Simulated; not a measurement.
Values are calculated unless marked as measured or tabulated.
W0.5+, 73.5 electrons, occupied as [Xe] 4f14 5d4.5 6s1 (fractional occupations, a model configuration).

Code: a radial shooting solver on a logarithmic mesh with Libxc functionals. Model: scalar-relativistic Kohn-Sham, BLYP, spin-unpolarised, spherical densities, finite nucleus; Fermi nuclear charge, rms radius 5.3658 fm.

Energy parts (eV):
part                       energy
total                  -439213.10
kinetic                 483789.81
electron-nucleus      -1085601.70
Hartree                 171402.86
exchange-correlation     -8804.07

Orbitals (lengths in bohr, moments of r in powers of bohr; r(max) is where P^2 peaks):
\begin{tabular}{lrrrr}
orbital & occ. & eigenvalue (eV) & r(max) & <r^4> \\ \hline
1s & 2 & -69479.63 & 0.01146 & 5.818e-07 \\
2s & 2 & -11994.80 & 0.06568 & 0.00008752 \\
2p & 6 & -10493.32 & 0.05388 & 0.00006871 \\
3s & 2 & -2764.064 & 0.1853 & 0.003219 \\
3p & 6 & -2319.239 & 0.1834 & 0.003462 \\
3d & 10 & -1806.750 & 0.1493 & 0.002676 \\
4s & 2 & -571.7758 & 0.4206 & 0.07555 \\
4p & 6 & -425.8101 & 0.4411 & 0.1007 \\
4d & 10 & -240.6168 & 0.4521 & 0.1483 \\
4f & 14 & -35.4561 & 0.4284 & 0.5214 \\
5s & 2 & -81.3815 & 0.9621 & 2.431 \\
5p & 6 & -45.6109 & 1.092 & 4.937 \\
5d & 4.5 & -7.1521 & 1.507 & 57.23 \\
6s & 1 & -8.4379 & 2.635 & 191.8 \\
\end{tabular}

The highest occupied level is 5d at -7.152 eV. The density falls to 0.001 e/bohr^3 at r = 4.52 bohr. Summed over all electrons, <r^2> = 60.18 bohr^2, which gives a Langevin (diamagnetic) susceptibility term of -47.7 x 10^-6 cm^3/mol. The electron density at the nucleus is 1.517e+06 e/bohr^3 (large components only).

The calculation behind this took 0.13 s of wall time on one thread (processor not recorded).
